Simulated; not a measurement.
The input (input.yaml):

```yaml
crystal:
  periodic: [false, false, false]
  atoms:
    - { symbol: Ge, position_ang: [0.0, 0.0, 0.0] }
    - { symbol: H, position_ang: [1.0763, 0.0, 1.3798] }
    - { symbol: H, position_ang: [1.6596, 0.0, 0.5553] }
    - { symbol: O, position_ang: [-0.8337, 1.4443, -0.5894] }
    - { symbol: H, position_ang: [-1.7915, 1.2136, -0.8118] }
    - { symbol: F, position_ang: [-0.7913, -1.3709, -0.5594] }
basis:
  gaussian: { orbitals: def2-SVP }
hamiltonian:
  xc: b3lyp
relax:
  f_tol: 0.15
  max_steps: 25
  restrain:
    - { distance: [1, 2], at: 0.66, k: 30.0 }
    - { distance: [0, 1], at: 2.75, k: 30.0 }
    - { distance: [0, 2], at: 2.75, k: 30.0 }
```

Launched with:

```bash
$ dft run input.yaml --threads 1 --pin off --max-ram 2048MiB --backend cpu --events-out ev --progress --plain --runs-dir out
```

Hardware: 1 thread of Arm Neoverse V2 (shared host).

**Question.** Roughly how long does this run take, and how much memory?

**Answer.** 32 s, with a peak of 0.17 GiB, for 15 ionic steps.
